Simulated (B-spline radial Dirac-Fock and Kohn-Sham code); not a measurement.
## Magnetic form factor of the 5f shell of Am³⁺

System: americium as Am³⁺, configuration [Rn] 5f5 7s1 (an excited configuration).

Model: Dirac-Fock orbitals of the configuration average with a finite nucleus. Program: a radial B-spline solver. ⟨j_K⟩ is the integral of the 5f radial density with the spherical Bessel function j_K(4πsr), s = sin θ/λ.

```
s (Å⁻¹)     ⟨j0⟩     ⟨j2⟩    ⟨j4⟩    ⟨j6⟩
      0   1.0000   0.0000  0.0000  0.0000
   0.05   0.9701   0.0119  0.0001  0.0000
    0.1   0.8861   0.0443  0.0009  0.0000
   0.15   0.7632   0.0887  0.0042  0.0002
    0.2   0.6209   0.1352  0.0113  0.0007
   0.25   0.4773   0.1750  0.0225  0.0021
    0.3   0.3458   0.2028  0.0371  0.0048
   0.35   0.2342   0.2169  0.0533  0.0090
    0.4   0.1455   0.2181  0.0695  0.0147
   0.45   0.0790   0.2088  0.0840  0.0215
    0.5   0.0324   0.1919  0.0958  0.0291
    0.6  -0.0154   0.1464  0.1092  0.0444
    0.7  -0.0247   0.0989  0.1095  0.0572
    0.8  -0.0161   0.0589  0.1000  0.0654
    0.9  -0.0022   0.0296  0.0849  0.0688
      1   0.0105   0.0106  0.0676  0.0677
    1.1   0.0196   0.0002  0.0508  0.0632
    1.2   0.0246  -0.0042  0.0359  0.0566
    1.4   0.0250  -0.0026  0.0142  0.0405
    1.6   0.0187   0.0035  0.0029  0.0254
```

Radial moments of the shell: ⟨r²⟩ = 1.652, ⟨r⁴⟩ = 5.085, ⟨r⁶⟩ = 27.08 in powers of bohr.

Values without a named source are computed, but for edge energies of neutral atoms, which are taken from tables.
